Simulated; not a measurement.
`C[O][GeH]([CH3])[SeH]` + `FC1O[SiH2]1` → `FC1([SeH])O[SiH2]1` + `C[O][GeH2][CH3]`  (formal exchange of groups at the Se–Ge bond)

Calculated with an electronic-structure code (gas phase, PBE0-D4/def2-TZVP geometries, no zero-point term in ΔE). CCSD(T)/CBS adds triple-zeta CCSD(T) − MP2 to the extrapolated MP2 energy (def2 sets, frozen cores). Functionals use def2-TZVPP. B3LYP here is the variant with VWN-RPA as its local correlation; programs differ in this. For Ge, Se outer-core shells are correlated without core-valence functions, which leaves a few kJ/mol of doubt a bond. Scalar relativity is left out up to krypton. One conformer a species, not always the lowest.

| level | ΔE (kJ/mol) | difference from CCSD(T)/CBS |
| --- | --- | --- |
| PBE-D4 | 107.9 | -4.6 |
| r2SCAN-D4 | 111.0 | -1.5 |
| B3LYP-D4 | 111.4 | -1.1 |
| ωB97X-V | 110.1 | -2.4 |
| ωB97M-V | 111.2 | -1.3 |
| PBE | 106.3 | -6.2 |
| PBE0 | 112.0 | -0.5 |
| B3LYP | 109.2 | -3.3 |
| HF/def2-TZVPP | 120.6 | 8.1 |
| MP2/def2-TZVPP | 114.1 | 1.6 |
| SCS-MP2/def2-TZVPP | 111.9 | -0.6 |
| CCSD(T)/def2-TZVPP | 112.1 | -0.4 |
| HF/def2-QZVPP | 119.8 | 7.3 |
| HF/CBS(def2) | 119.6 | 7.1 |
| MP2/CBS(def2) | 114.5 | 2.0 |
| CCSD/CBS(def2) | 114.1 | 1.6 |
| CCSD(T)/CBS | 112.5 | 0 |

Largest T1 diagnostic among the species: 0.015.

In def2-TZVPP, CCSD(T) changes the Hartree–Fock value by −8.5 kJ/mol (the triples alone add −1.7 kJ/mol) and MP2 changes it by −6.5 kJ/mol. From PBE to PBE0 (25 % exact exchange), in def2-TZVPP and without D4, ΔE moves by +5.7 kJ/mol.

CCSD(T)/CBS has its own doubt, a few kJ/mol and more with outer-core shells, so smaller differences from it don't rank the levels.

Wall times of runs on species here (7 to 13 atoms): PBE-D4/def2-TZVPP single point (4 runs), 1.6 to 12 s each on 2 to 4 threads, plus one NVIDIA H100 GPU for one of the runs; PBE0-D4/def2-TZVP vibrational analysis (2 runs), 78 to 90 s each on 2 to 4 threads. They ran on various AMD EPYC, Arm Neoverse and Intel Xeon processors. The hosts and some GPUs were shared with other jobs. The program was a development build.
